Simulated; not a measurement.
Initial-state core-level shifts of the astatine ion At+ when its valence configuration changes from [Hg] 6p4. All-electron calculation, Dirac Kohn-Sham, PBE, spin-unpolarised, spherical densities, point nucleus; open shells fill j = l - 1/2 first. Program: a radial shooting solver on a logarithmic mesh with Libxc functionals. Shifts are changes of the shell-averaged eigenvalues in eV (positive: less bound).

\begin{tabular}{lrrrr}
valence & 1s & 2p & 3s & 3d \\ \hline
[Xe] 4f14 5d9.5 6s2 6p4.5 & -3.488 & -3.629 & -3.569 & -3.588 \\
[Xe] 4f14 5d9.5 6s1 6p5.5 & -5.536 & -5.604 & -5.556 & -5.571 \\
[Xe] 4f14 5d9 6s1.5 6p5.5 & -8.007 & -8.259 & -8.139 & -8.176 \\
[Xe] 4f12 5d10 6s2 6p6 & -46.593 & -49.969 & -55.315 & -54.959 \\
[Xe] 4f14 5d10 6s1.5 6p4.5 & -1.050 & -1.013 & -1.019 & -1.018 \\
[Xe] 4f14 5d10 6s0.5 6p5.5 & -3.100 & -2.989 & -3.008 & -3.002 \\
[Xe] 4f14 5d9 6s2 6p5 & -6.991 & -7.280 & -7.154 & -7.192 \\
[Xe] 4f13.5 5d9.5 6s1 6p6 & -16.939 & -17.823 & -19.080 & -19.007 \\
[Xe] 4f13.5 5d10 6s2 6p4.5 & -11.377 & -12.186 & -13.498 & -13.408 \\
\end{tabular}

Time and hardware: 10 timed runs behind this took 0.15 to 0.16 s of wall time each (median 0.15 s), on one thread (processor not recorded).
